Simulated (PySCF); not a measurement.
Gas-phase reaction: BrF + CF₄ ⇌ CF₃Br + F₂

Method: PySCF energies plus ideal-gas RRHO corrections (1 bar). † marks an energy on the PBE0/def2-TZVP geometry and frequencies. MP2 freezes the core. All species are closed-shell singlets. Br: all electrons, no relativistic terms. MP2 isn't extrapolated to the basis-set limit; its ΔH°(298 K) is 352.9 kJ in def2-SVP and 349.4 kJ in def2-TZVPP. The harmonic model lacks anharmonicity and excited electronic states, which grow with temperature; levels with a mode under 35 cm⁻¹ are left out.

ΔH° and ΔS° at 298 K: HF/def2-TZVP† 397 kJ, 9 J/K; MP2/def2-SVP† 353 kJ, 9 J/K; PBE0/def2-SVP† 343 kJ, 9 J/K; r2SCAN/def2-TZVP† 331 kJ, 9 J/K; ωB97M-V/def2-TZVP† 342 kJ, 9 J/K.

Q: With the heat capacities included, give log10 K (1 bar) at 600, 800, 1800, 2000, 2500 K from HF/def2-TZVP†, MP2/def2-SVP†, PBE0/def2-SVP†, r2SCAN/def2-TZVP†, ωB97M-V/def2-TZVP†.

A: 
```csv
T (K),HF/def2-TZVP†,MP2/def2-SVP†,PBE0/def2-SVP†,r2SCAN/def2-TZVP†,ωB97M-V/def2-TZVP†
600,-34.0,-30.2,-29.3,-28.3,-29.3
800,-25.4,-22.5,-21.8,-21.1,-21.8
1800,-10.9,-9.6,-9.3,-9.0,-9.3
2000,-9.7,-8.6,-8.3,-8.0,-8.3
2500,-7.6,-6.7,-6.5,-6.3,-6.5
```
